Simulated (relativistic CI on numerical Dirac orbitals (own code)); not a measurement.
Computed by Dirac-Coulomb-Breit CI, separate exchange-only KLI orbitals for each configuration, model QED, unscaled Slater integrals (own radial code, finite nucleus).

Configurations in the expansion (outside the closed core [Ne]): 3s2.3p6.3d10, 3s2.3p6.3d9.4s, 3s2.3p6.3d9.4p, 3s2.3p6.3d9.4d, 3s2.3p5.3d10.4s, 3s2.3p6.3d9.4f, 3s2.3p5.3d10.4p, 3s2.3p6.3d8.4s2, 3s2.3p5.3d10.4d, 3s2.3p6.3d8.4s.4p, 3s.3p6.3d10.4s, 3s2.3p6.3d9.5s, 3s2.3p5.3d10.4f, 3s2.3p6.3d8.4p2, 3s2.3p6.3d8.4s.4d, 3s2.3p6.3d9.5p, 3s2.3p5.3d9.4s2, 3s.3p6.3d10.4p, 3s2.3p6.3d8.4p.4d, 3s2.3p6.3d9.5d, 3s2.3p6.3d9.5f, 3s2.3p5.3d9.4s.4p, 3s2.3p6.3d9.5g, 3s2.3p6.3d8.4d2, 3s.3p6.3d10.4d, 3s2.3p5.3d9.4p2, 3s2.3p5.3d9.4s.4d, 3s.3p6.3d9.4s2, 3s2.3p4.3d10.4s2, 3s.3p6.3d10.4f, 3s2.3p5.3d10.5s, 3s2.3p6.3d9.6s, 3s2.3p5.3d9.4p.4d, 3s2.3p6.3d9.6p, 3s2.3p5.3d10.5p, 3s2.3p6.3d9.6d. Levels of other configurations are missing.

At this charge energies of transitions that change n are usually good to better than 1 %, and those within a shell (Δn = 0) to a few per cent.

Outline of the computed level scheme of Ra LXI. Lowest level of each configuration: 3s2.3p6.3d10 1S_0 at 0.00 eV; 3s2.3p6.3d9.4s 3D_3 at 2428.63 eV; 3s2.3p6.3d9.4p 3P°_2 at 2561.64 eV; 3s2.3p6.3d9.4d 3P_1 at 3007.56 eV; 3s2.3p5.3d10.4s 3P°_2 at 3072.74 eV; 3s2.3p5.3d10.4p 3P_1 at 3205.91 eV; 3s2.3p6.3d9.4f 3P°_0 at 3259.19 eV.

Some strong electric-dipole decays among the lowest 45 levels: 3s2.3p5.3d10.4s 1P°_1 → 3s2.3p6.3d10 1S_0 (5.5e+13 s⁻¹); 3s2.3p6.3d9.4p 1P°_1 → 3s2.3p6.3d10 1S_0 (3.1e+13 s⁻¹); 3s2.3p6.3d9.4p 3D°_1 → 3s2.3p6.3d10 1S_0 (2.0e+13 s⁻¹); 3s2.3p5.3d10.4s 1P°_1 → 3s2.3p6.3d9.4s 1D_2 (3.8e+12 s⁻¹); 3s2.3p5.3d10.4p 3P_1 → 3s2.3p6.3d9.4p 3P°_2 (3.8e+12 s⁻¹); 3s2.3p5.3d10.4s 3P°_2 → 3s2.3p6.3d9.4s 3D_3 (3.4e+12 s⁻¹); 3s2.3p5.3d10.4p 3D_2 → 3s2.3p6.3d9.4p 3F°_3 (3.3e+12 s⁻¹); 3s2.3p6.3d9.4d 3G_3 → 3s2.3p6.3d9.4p 3F°_2 (2.8e+12 s⁻¹).

LS names give the leading component of a level, which can be under half, so a name can repeat, a term be missing and a line seem to break the LS rules.

Time and hardware: the calculation behind this took 4.6 s on one thread (processor not recorded).
